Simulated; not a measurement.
Program: an electronic-structure code.

The input (input.yaml):

```yaml
crystal:
  periodic: [false, false, false]
  atoms:
    - { symbol: Si, position_ang: [-0.244324, -0.233447, -0.474896] }
    - { symbol: Se, position_ang: [0.903998, -0.251988, 1.500935] }
    - { symbol: H, position_ang: [-1.614639, 0.337244, -0.314537] }
    - { symbol: H, position_ang: [-0.33679, -1.667317, -0.872503] }
    - { symbol: H, position_ang: [0.47919, 0.539369, -1.527683] }
    - { symbol: H, position_ang: [0.854666, 1.212139, 1.642385] }
basis:
  gaussian: { orbitals: def2-SVP }
hamiltonian:
  xc: pbe0
neb:
  order_check: false
  images: 5
  f_tol: 0.05
  max_iterations: 8
  spring: 0.1
  final_atoms:
    - { symbol: H, position_ang: [0.50131707, 0.07576063, 2.15314011] }
    - { symbol: H, position_ang: [0.41557362, 0.28123026, -1.8407034] }
    - { symbol: H, position_ang: [-0.3250264, -1.57444541, -0.43105372] }
    - { symbol: H, position_ang: [-1.56720954, 0.51270341, -0.44118546] }
    - { symbol: Se, position_ang: [1.2218774, 0.73118906, 1.05007765] }
    - { symbol: Si, position_ang: [-0.20443115, -0.09043795, -0.53657417] }
  initial_path: idpp
```

Run as:

```bash
$ dft run input.yaml --threads 1 --pin off --max-ram 2048MiB --backend cpu --events-out ev --progress --plain --runs-dir out
```

**Question.** What does the program answer?

**Answer.** The input was rejected before any iteration.

```
Error: 4 input errors — fix all and re-run
  1. invalid value for `neb.final_atoms`: atom 0 is H but atom 0 of crystal.atoms is Si — the final endpoint must list the same atoms in the same order
  2. invalid value for `neb.final_atoms`: atom 1 is H but atom 1 of crystal.atoms is Se — the final endpoint must list the same atoms in the same order
  3. invalid value for `neb.final_atoms`: atom 4 is Se but atom 4 of crystal.atoms is H — the final endpoint must list the same atoms in the same order
  4. invalid value for `neb.final_atoms`: atom 5 is Si but atom 5 of crystal.atoms is H — the final endpoint must list the same atoms in the same order
```

Timing: the PBE0/def2-SVP path search behind this (6 atoms in its input) lasted 0.06 s of wall time on one thread of Intel Xeon at 2.5 GHz (Skylake/Cascade Lake). The host was shared, and the program was a development build.
